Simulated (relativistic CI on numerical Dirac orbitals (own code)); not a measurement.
## Energy levels of Lr39+

Calculated at this level of theory: Dirac-Coulomb-Breit CI, separate exchange-only KLI orbitals for each configuration, model QED, unscaled Slater integrals (own radial code, finite nucleus).

CI space (outside the closed core [Kr] 4d10): 4f14.5s2.5p2, 4f14.5s.5p3, 4f14.5s2.5p.5d, 4f14.5p4, 4f14.5s2.5d2, 4f14.5s2.5p.5f, 4f14.5s.5p2.5d, 4f14.5s2.5p.5g, 4f14.5s.5p2.5f, 4f14.5s2.5f2, 4f14.5p2.5d2, 4f12.5s2.5p4, 4f14.5p3.5d, 4f14.5s2.5d.5f, 4f13.5s2.5p3, 4f14.5s.5p2.5g. Levels of other configurations are missing.

The lowest level is 4f14.5s2.5p2 3P_0, with 68 % of that term; Hund's rules for 4f14.5s2.5p2 give 3P with J = 0, in agreement.

```
No.   Configuration  Term  J   E (eV)    %  Lifetime (s)        jj configuration (%)
  1    4f14.5s2.5p2    3P  0    0.000   68                             5p1/2^2 (100)
  2    4f14.5s2.5p2    3P  1  147.828  100      5.39e-08           5p1/2 5p3/2 (100)
  3    4f14.5s2.5p2    1D  2  151.083   65      2.40e-07           5p1/2 5p3/2 (100)
  4     4f14.5s.5p3   3P°  2  239.258   47      2.68e-11               5s 5p3/2 (98)
  5     4f14.5s.5p3   3D°  1  250.888   32      8.45e-13               5s 5p3/2 (96)
  6  4f14.5s2.5p.5d   3F°  2  288.295   75      2.63e-11            5p1/2 5d3/2 (99)
  7    4f14.5s2.5p2    3P  2  301.543   65      1.08e-08                5p3/2^2 (99)
  8  4f14.5s2.5p.5d   3D°  1  302.204   50      2.29e-13            5p1/2 5d3/2 (96)
  9    4f14.5s2.5p2    1S  0  308.785   68      9.74e-09                5p3/2^2 (99)
 10  4f14.5s2.5p.5d   3P°  2  322.870   46      1.46e-12            5p1/2 5d5/2 (97)
 11  4f14.5s2.5p.5d   3F°  3  323.111   50      1.96e-12            5p1/2 5d5/2 (98)
 12  4f14.5s.5p2.5d    3D  1  380.114   45      9.84e-12       5s 5p1/2^2 5d3/2 (99)
 13  4f14.5s.5p2.5d    3D  2  382.965   30      9.47e-12       5s 5p1/2^2 5d3/2 (97)
 14     4f14.5s.5p3   3D°  2  383.484   50      1.84e-12       5s 5p1/2 5p3/2^2 (98)
 15     4f14.5s.5p3   3D°  3  390.867   97      2.31e-12       5s 5p1/2 5p3/2^2 (97)
 16     4f14.5s.5p3   3P°  0  395.607   97      1.24e-12       5s 5p1/2 5p3/2^2 (97)
 17     4f14.5s.5p3   3P°  1  401.793   30      5.77e-13       5s 5p1/2 5p3/2^2 (97)
 18     4f14.5s.5p3   1D°  2  402.444   72      4.88e-13       5s 5p1/2 5p3/2^2 (94)
 19     4f14.5s.5p3   3P°  1  403.742   36      4.60e-13       5s 5p1/2 5p3/2^2 (98)
 20  4f14.5s.5p2.5d    3D  3  412.436   35      1.76e-12       5s 5p1/2^2 5d5/2 (98)
 21  4f14.5s.5p2.5d    3F  2  418.408   27      1.71e-12       5s 5p1/2^2 5d5/2 (96)
 22  4f14.5s2.5p.5d   3D°  2  448.379   50      2.69e-13            5p3/2 5d3/2 (94)
 23  4f14.5s2.5p.5d   3F°  3  449.880   47      3.48e-13            5p3/2 5d3/2 (96)
 24  4f14.5s2.5p.5d   3P°  0  449.929   96      3.18e-13            5p3/2 5d3/2 (96)
 25  4f14.5s2.5p.5d   3P°  1  450.093   56      3.08e-13            5p3/2 5d3/2 (96)
 26  4f14.5s2.5p.5d   3F°  4  467.178   99      1.05e-08            5p3/2 5d5/2 (99)
 27  4f14.5s2.5p.5d   3P°  2  471.916   44      2.55e-12            5p3/2 5d5/2 (97)
 28  4f14.5s2.5p.5d   3D°  3  482.258   60      7.31e-13            5p3/2 5d5/2 (96)
 29  4f14.5s2.5p.5d   1P°  1  484.097   63      1.19e-12            5p3/2 5d5/2 (97)
 30  4f14.5s2.5p.5f    3G  3  491.572   70      1.40e-12            5p1/2 5f5/2 (95)
 31        4f14.5p4    3P  2  492.932   60      5.69e-13                5p3/2^2 (90)
 32  4f14.5s2.5p.5f    3F  2  496.521   45      1.26e-12            5p1/2 5f5/2 (95)
 33        4f14.5p4    1S  0  499.174   58      6.21e-13                5p3/2^2 (90)
 34    4f13.5s2.5p3    3G  5  501.465   52      8.79e-06         4f7/2^7 5p3/2 (100)
 35    4f13.5s2.5p3    3D  2  502.211   31      2.02e-10          4f7/2^7 5p3/2 (99)
 36  4f14.5s2.5p.5f    3G  4  502.274   41      1.78e-12            5p1/2 5f7/2 (95)
 37  4f14.5s2.5p.5f    3D  3  502.353   45      1.51e-12            5p1/2 5f7/2 (85)
 38    4f13.5s2.5p3    3F  3  503.654   31      1.27e-11          4f7/2^7 5p3/2 (90)
 39    4f13.5s2.5p3    3F  4  505.194   50      2.52e-10          4f7/2^7 5p3/2 (99)
 40  4f14.5s.5p2.5d    5D  0  520.011   83      7.74e-12   5s 5p1/2 5p3/2 5d3/2 (97)
 41  4f14.5s.5p2.5d    5D  1  520.509   52      9.78e-12   5s 5p1/2 5p3/2 5d3/2 (98)
 42  4f14.5s.5p2.5d    5F  2  520.855   43      2.52e-12   5s 5p1/2 5p3/2 5d3/2 (95)
 43    4f13.5s2.5p3    3D  1  523.189   60      1.01e-10  4f5/2^5 4f7/2^8 5p3/2 (99)
 44  4f14.5s.5p2.5d    5F  3  523.389   42      7.27e-12   5s 5p1/2 5p3/2 5d3/2 (92)
 45    4f13.5s2.5p3    3G  4  525.277   25      8.63e-10  4f5/2^5 4f7/2^8 5p3/2 (94)
```

Energies count from the lowest computed level; ° marks odd parity; lifetimes are radiative, by E1, M1, E2, M2 decay to levels of this space only. Filled j subshells are mostly left out of the jj labels.

The mean weight of the leading LS term, summed over parents, in these 45 levels is 55 %, and that of the leading jj configuration (from the same eigenvectors) 96 %, so jj coupling describes them better and the LS labels are nominal.

At this charge energies of transitions that change n are usually good to better than 1 %, and those within a shell (Δn = 0) to a few per cent.

LS names give the leading component of a level, which can be under half, so a name can repeat, a term be missing and a line seem to break the LS rules.

Run time: the calculation behind this needed 0.98 s (wall time) on one thread (processor not recorded).
